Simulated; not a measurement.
A set of 12 reactions (hydrogenolysis), with CCSD(T)/CBS values in kJ/mol:

```json
{"reaction": "`C[CH2][AlH][TeH]` + H₂ → H₂Te + `C[CH2][AlH2]`", "ΔE": "119.4"}
{"reaction": "`C[N](C)[Zn][Cl]` + H₂ → `C[N](C)[ZnH]` + HCl", "ΔE": "115.7"}
{"reaction": "`N=C[Si](N)(O)S` + H₂ → `N[SiH](O)S` + `C=N`", "ΔE": "-9.7"}
{"reaction": "`CCB(F)Br` + H₂ → `FBBr` + `CC`", "ΔE": "-10.6"}
{"reaction": "`C#C[SiH2]C#C` + H₂ → `C#C[SiH3]` + `C#C`", "ΔE": "16.8"}
{"reaction": "`CNC1C[SiH2]1` + H₂ → `C1C[SiH2]1` + CH₃NH₂", "ΔE": "-78.9"}
{"reaction": "`[SiH3]C[SiH2][TeH]` + H₂ → `C[SiH2][TeH]` + SiH₄", "ΔE": "-15.7"}
{"reaction": "`[AlH2][S][AlH][SiH3]` + H₂ → `[AlH2][S][AlH2]` + SiH₄", "ΔE": "-5.9"}
{"reaction": "`N[SiH](O)[Si](N)(Cl)Cl` + H₂ → `N[Si@H](Cl)[Si@@H](N)O` + HCl", "ΔE": "84.0"}
{"reaction": "`C[NH][SnH2][O]C` + H₂ → `C[O][SnH3]` + CH₃NH₂", "ΔE": "-11.3"}
{"reaction": "`C[CH](C)[MgH]` + H₂ → `C[CH2][MgH]` + CH₄", "ΔE": "-78.7"}
{"reaction": "`C[B]1[O][GeH2]1` + H₂ → `[BH]1[O][GeH2]1` + CH₄", "ΔE": "-8.3"}
```

Program: an electronic-structure code. Geometries: PBE0-D4/def2-TZVP. ΔE: electronic, gas phase. CCSD(T)/CBS is the MP2 limit (def2-TZVPP, def2-QZVPP) plus CCSD(T) − MP2 in def2-TZVPP, frozen cores. This one scheme is used for every species. Functionals use def2-TZVPP. B3LYP here is the variant with VWN-RPA as its local correlation; programs differ in this. Elements past krypton have def2 core potentials. For Br, Ge, Mg, Sn, Te outer-core shells are correlated without core-valence functions, which leaves a few kJ/mol of doubt a bond. Scalar relativity is left out up to krypton. Each species was taken in one conformer, which may not be the lowest. Close contacts that the SMILES don't draw, and that count in the energies: H···Al 2.01 Å in `[AlH2][S][AlH][SiH3]`.

Problem. Give the mean, mean absolute and largest difference (level minus CCSD(T)/CBS, kJ/mol) for: PBE-D4, r2SCAN-D4, B3LYP-D4, ωB97X-V, PBE, r2SCAN, B3LYP, HF/def2-TZVPP, MP2/def2-TZVPP, CCSD/def2-TZVPP, HF/def2-QZVPP, HF/CBS(def2), MP2/CBS(def2), CCSD/CBS(def2). (An estimate is asked.)

Solution. The calculation gave: 
```tsv
level	mean	mean absolute	largest
PBE-D4	2.0	6.0	22.2
r2SCAN-D4	1.3	4.4	11.2
B3LYP-D4	-3.8	4.3	-11.1
ωB97X-V	-4.6	4.7	-13.1
PBE	-4.9	7.2	-17.8
r2SCAN	-0.7	4.2	-9.4
B3LYP	-14.8	14.8	-21.5
HF/def2-TZVPP	-26.0	26.4	-55.7
MP2/def2-TZVPP	2.8	4.1	6.8
CCSD/def2-TZVPP	-8.9	8.9	-13.7
HF/def2-QZVPP	-25.9	26.8	-56.3
HF/CBS(def2)	-25.9	26.9	-56.4
MP2/CBS(def2)	6.6	6.7	13.6
CCSD/CBS(def2)	-5.0	5.0	-9.0
```

The largest T1 diagnostic in the set is 0.017, for `[BH]1[O][GeH2]1` (customary mark 0.02).

CCSD(T)/CBS is a level of theory with its own doubt, and the functionals carry their triple-zeta basis error, so these figures describe this set and don't rank the functionals.

Wall-clock times of runs on species here (2 to 14 atoms): PBE-D4/def2-TZVPP single point (33 runs), 0.1 to 15 s each on 2 to 8 threads, plus one NVIDIA H100 GPU for 4 of the runs; r2SCAN-D4/def2-TZVPP single point (33 runs), 0.2 to 17 s each on 2 to 8 threads, plus one NVIDIA H100 GPU for 4 of the runs; MP2/def2-QZVPP single point (21 runs), 4.8 to 64 s each on 2 to 4 threads, plus one NVIDIA H100 GPU for 4 of the runs; PBE0-D4/def2-TZVP vibrational analysis (27 runs), 0.15 s to 5.2 min each on 2 to 8 threads. They ran on various AMD EPYC, Arm Neoverse and Intel Xeon processors (where recorded). Some hosts and some GPUs were shared, and the program was a development build.
